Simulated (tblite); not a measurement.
All values are computed: GFN2-xTB (tblite) harmonic vibrations without scaling, gas phase. Against measured fundamentals such values can be off by several per cent, at times by over 20. Modes of hydrogen on phosphorus and silicon can be 10 to 20 % off. One conformer each. Thermal functions are those of the rigid rotor and harmonic oscillator, without mixing of conformers.

Task: Order these by their heat capacity Cp at 500 K, highest first (J/(mol K)).
A. `F/C=C/C(=C/Cl)CCl`
B. `C/C(=C\COC=O)CO`
C. `N#CCCc1cnoc1[SiH3]`
D. `C#CC[PH+](CC)CC`
E. `CC[C@@H](C)[P+]1(C)C=C1`
F. `CC[PH+]1CC[SiH2]CC1`

Result: F (292.2), D (269.3), E (266.0), C (246.7), B (236.1), A (184.9).

```json
{"SMILES": "CC[PH+]1CC[SiH2]CC1", "atoms": "24", "mass (u)": "147.08", "symmetry number": "1", "modes under 300 cm⁻¹": "9", "ZPE (kJ/mol)": "526.6", "S translation (J/(mol K))": "181.8", "S rotation": "130.4", "S vibration": "242.4", "S": "554.7", "Cp": "292.2"}
{"SMILES": "C#CC[PH+](CC)CC", "atoms": "22", "mass (u)": "129.08", "symmetry number": "1", "modes under 300 cm⁻¹": "11", "ZPE (kJ/mol)": "484.5", "S translation (J/(mol K))": "180.2", "S rotation": "130.1", "S vibration": "262.1", "S": "572.5", "Cp": "269.3"}
{"SMILES": "CC[C@@H](C)[P+]1(C)C=C1", "atoms": "22", "mass (u)": "129.08", "symmetry number": "1", "modes under 300 cm⁻¹": "11", "ZPE (kJ/mol)": "490.5", "S translation (J/(mol K))": "180.2", "S rotation": "127.5", "S vibration": "238.8", "S": "546.5", "Cp": "266.0"}
{"SMILES": "N#CCCc1cnoc1[SiH3]", "atoms": "18", "mass (u)": "152.04", "symmetry number": "1", "modes under 300 cm⁻¹": "7", "ZPE (kJ/mol)": "328.6", "S translation (J/(mol K))": "182.3", "S rotation": "132.1", "S vibration": "226.1", "S": "540.4", "Cp": "246.7"}
{"SMILES": "C/C(=C\\COC=O)CO", "atoms": "19", "mass (u)": "130.06", "symmetry number": "1", "modes under 300 cm⁻¹": "8", "ZPE (kJ/mol)": "398.8", "S translation (J/(mol K))": "180.3", "S rotation": "129.6", "S vibration": "215.2", "S": "525.2", "Cp": "236.1"}
{"SMILES": "F/C=C/C(=C/Cl)CCl", "atoms": "13", "mass (u)": "153.98", "symmetry number": "1", "modes under 300 cm⁻¹": "7", "ZPE (kJ/mol)": "223.1", "S translation (J/(mol K))": "182.4", "S rotation": "133.3", "S vibration": "166.8", "S": "482.5", "Cp": "184.9"}
```

Entropies and Cp are for 500 K and 1 bar.

Cost: 3 of the runs behind this (GFN2-xTB harmonic vibrations; inputs of 18 to 24 atoms) took 0.93 to 1.3 s of wall time each, on one thread of Arm Neoverse N1 or Arm Neoverse V1. The hosts were shared, so the times are rough.
